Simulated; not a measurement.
Problem. Charge is removed step by step from the 5s1/2 level of Hs3+, starting from [Rn] 5f14 6d4 7s1. All-electron calculation, Dirac Kohn-Sham, PBE, spin-unpolarised, spherical densities, finite nucleus; open shells are shared between the two j in proportion to 2j + 1; Fermi nuclear charge, rms radius 5.97 fm (estimated from 0.836 A^(1/3) + 0.57 fm). Program: a radial shooting solver on a logarithmic mesh with Libxc functionals. At the starting occupation the eigenvalue is -665.16 eV. Estimate the energy to remove one whole electron from this level, the eigenvalue at the end, and how far E(n) bends from a straight line.

Solution. Delta-SCF 678.81 eV; final eigenvalue -692.71 eV; the deviation from the straight line is -3.445 eV at 0.5 electron removed, the largest on the grid computed. Slater's transition state (half an electron removed) gives 678.75 eV. Integrating minus the eigenvalue over the occupation (Janak's theorem) gives 678.81 eV. The mean slope of the eigenvalue, de/dn, is 27.6 eV per electron.

Run times: 5 timed runs behind this took 0.22 to 0.3 s of wall time each (median 0.24 s), on one thread (processor not recorded).
